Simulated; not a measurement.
Results of a calculation; reference values are marked as such.
Th38+, 52 electrons, occupied as [Kr] 4d10 4f6.

Code: a radial shooting solver on a logarithmic mesh with Libxc functionals. Model: scalar-relativistic Kohn-Sham, PBE, spin-polarised, spherical densities, finite nucleus; open shells are filled with parallel spins first (spin-orbit coupling, left out, can overturn this in heavy ions); Fermi nuclear charge, rms radius 5.7848 fm.

Energy parts (hartree):
| part | energy |
|---|---|
| total | -25620.5675 |
| kinetic | 29954.2625 |
| electron-nucleus | -61785.9577 |
| Hartree | 6606.2330 |
| exchange-correlation | -395.1052 |

Orbitals (lengths in bohr, moments of r in powers of bohr; r(90%) holds 90 % of the orbital's charge):
orbital  occ.  eigenvalue (hartree)  <1/r>  r(90%)
1s up       1             -4092.787  117.9  0.0261
1s down     1             -4092.788  117.9  0.0261
2s up       1             -802.5199  27.78  0.0924
2s down     1             -802.5075  27.79  0.0924
2p up       3             -680.7837  23.49  0.0897
2p down     3             -680.7728  23.49  0.0897
3s up       1             -240.5929  10.30   0.224
3s down     1             -240.2599  10.31   0.223
3p up       3             -206.5072  9.083   0.233
3p down     3             -206.1573  9.095   0.233
3d up       5             -176.0216  8.445   0.219
3d down     5             -175.7528  8.456   0.218
4s up       1             -96.10770  4.682   0.454
4s down     1             -95.63792  4.670   0.455
4p up       3             -84.33647  4.199   0.485
4p down     3             -83.90063  4.187   0.486
4d up       5             -72.48863  3.867   0.501
4d down     5             -72.05396  3.854   0.502
4f up       6             -60.59158  3.595   0.485
4f down     0             -60.07944  3.586   0.487

The highest occupied level is 4f up at -1648.8 eV. Spin moment in Bohr magnetons: 6. Summed over all electrons, <r^2> = 3.554 bohr^2, which gives a Langevin (diamagnetic) susceptibility term of -2.81 x 10^-6 cm^3/mol. The spin density at the nucleus is -96.3 e/bohr^3 (1s 0.3, 2s -21.8, 3s -210.4, 4s 135.7). The electron density at the nucleus is 5.72e+06 e/bohr^3 (large components only). The density falls to 0.001 e/bohr^3 at r = 1.01 bohr.

Timing: the run behind this needed 0.21 s of wall time on one thread (processor not recorded).
